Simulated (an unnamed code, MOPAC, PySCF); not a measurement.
Positional isomers: azulene fluoro+boryl. Gas-phase values, no solvent. One relaxed conformer stands for each flexible species; it need not be the lowest. Strings in code marks are SMILES.

Quantity: electronic energy of isomers of C10H8BF relative to `Bc1ccc2c(F)ccccc1-2`, in kJ/mol. The restricted reference of `Bc1cc(F)cc2cccc-2c1`, `Bc1cc2ccc(F)ccc-2c1`, `Bc1cc2cccc-2ccc1F` and `Bc1ccc2c(F)ccccc1-2` is unstable towards unrestricted orbitals. Semi-empirical values (MOPAC) are differences of heats of formation.

Level 1: frozen-core CCSD(T)/cc-pVDZ // B3LYP-D3(BJ)/def2-SVP (unnamed code)
Level 2: PBE-D3(BJ)/def2-TZVP // B3LYP-D3(BJ)/def2-SVP (PySCF)
Level 3: AM1 // B3LYP-D3(BJ)/def2-SVP (MOPAC)
Level 4: PM6 // B3LYP-D3(BJ)/def2-SVP (MOPAC)

```
species                level 2  level 3  level 4
---------------------  -------  -------  -------
`Bc1cc(F)cc2cccc-2c1`    31.25    12.45    12.62
`Bc1cc2cccc-2ccc1F`      24.00    14.18     1.02
`Bc1cc2ccc(F)ccc-2c1`    23.26     1.90     3.06
```

Task: What does level 1 give for each?

Result: 
- `Bc1cc(F)cc2cccc-2c1`: 31.93
- `Bc1cc2cccc-2ccc1F`: 24.25
- `Bc1cc2ccc(F)ccc-2c1`: 24.47
